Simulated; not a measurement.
Reactions of CH₆Cl₂O₂Si₂ (`O[SiH](O)C[SiH](Cl)Cl`).

Computed with an electronic-structure code on PBE0-D4/def2-TZVP structures; ΔE is electronic, products minus reactants. CCSD(T)/CBS adds triple-zeta CCSD(T) − MP2 to the extrapolated MP2 energy (def2 sets, frozen cores). This one scheme is used for every species. DFT in def2-TZVPP. Each species was taken in one conformer, which may not be the lowest.

| reaction | CCSD(T)/CBS(def2) (kcal/mol) |
| --- | --- |
| `O[SiH](O)C[SiH](Cl)Cl` + H₂O → `O[SiH](Cl)Cl` + `C[SiH](O)O` | -19.2 |
| `O[SiH](O)C[SiH](Cl)Cl` + NH₃ → `N[SiH](Cl)Cl` + `C[SiH](O)O` | -9.1 |
| `O[SiH](O)C[SiH](Cl)Cl` + CH₃SH → `CS[SiH](O)O` + `C[SiH](Cl)Cl` | ? |
| `O[SiH](O)C[SiH](Cl)Cl` + `N[SiH3]` → `[SiH3]N[SiH](Cl)Cl` + `C[SiH](O)O` | -12.5 |
| `O[SiH](O)C[SiH](Cl)Cl` + `C[SiH2]O` → `O[SiH2]C[SiH](O)O` + `C[SiH](Cl)Cl` | ? |
| `O[SiH](O)C[SiH](Cl)Cl` + CH₃OH → `CO[SiH](Cl)Cl` + `C[SiH](O)O` | -21.3 |
| `O[SiH](O)C[SiH](Cl)Cl` + `O[SiH2]F` → `O[SiH](O)O[SiH2]F` + `C[SiH](Cl)Cl` | -27.4 |
| `O[SiH](O)C[SiH](Cl)Cl` + H₂S → `S[SiH](Cl)Cl` + `C[SiH](O)O` | ? |
| `O[SiH](O)C[SiH](Cl)Cl` + CH₃SH → `CS[SiH](Cl)Cl` + `C[SiH](O)O` | -9.5 |

Q: Fill in the missing values. (An estimate is asked.)

A: Computed: `O[SiH](O)C[SiH](Cl)Cl` + CH₃SH → `CS[SiH](O)O` + `C[SiH](Cl)Cl`: -10.9 kcal/mol; `O[SiH](O)C[SiH](Cl)Cl` + `C[SiH2]O` → `O[SiH2]C[SiH](O)O` + `C[SiH](Cl)Cl`: -0.4 kcal/mol; `O[SiH](O)C[SiH](Cl)Cl` + H₂S → `S[SiH](Cl)Cl` + `C[SiH](O)O`: -7.6 kcal/mol.

Largest T1 diagnostic: 0.012, for `O[SiH](O)O[SiH2]F`.

Wall times of runs on species here (3 to 14 atoms): PBE0-D4/def2-TZVPP single point (20 runs), 0.2 to 13 s each on 2 to 4 threads, plus one NVIDIA H100 GPU for 2 of the runs; PBE0-D4/def2-TZVP vibrational analysis (16 runs), 0.8 s to 8.4 min each on 2 to 4 threads. They ran on various AMD EPYC, Arm Neoverse and Intel Xeon processors (where recorded). Some hosts and some GPUs were shared with other jobs. The program was a development build.
